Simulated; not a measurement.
Results of a calculation; reference values are marked as such.
All-electron atom: the arsenic ion As2+ in [Ar] 3d10 4s2 4p1 (the NIST ground configuration). Code: a radial shooting solver on a logarithmic mesh with Libxc functionals. Model: Dirac Kohn-Sham, PBE, spin-unpolarised, spherical densities, finite nucleus; open shells fill j = l - 1/2 first; Fermi nuclear charge, rms radius 4.0968 fm.

Spin-orbit splittings of the eigenvalues, e(l+1/2) - e(l-1/2), with zeta = 2 splitting/(2l+1) and mean radii in bohr:

2p: occ. 6; splitting (eV) 36.57; zeta (eV) 24.38; <r> j=l-1/2 0.1746; <r> j=l+1/2 0.1783
3p: occ. 6; splitting (eV) 5.025; zeta (eV) 3.350; <r> j=l-1/2 0.6098; <r> j=l+1/2 0.6204
3d: occ. 10; splitting (eV) 0.7312; zeta (eV) 0.2925; <r> j=l-1/2 0.6726; <r> j=l+1/2 0.6772
4p: occ. 1; splitting (eV) 0.4005; zeta (eV) 0.2670; <r> j=l-1/2 2.127; <r> j=l+1/2 2.157

Run time: the run behind this took 0.11 s of wall time on one thread (processor not recorded).
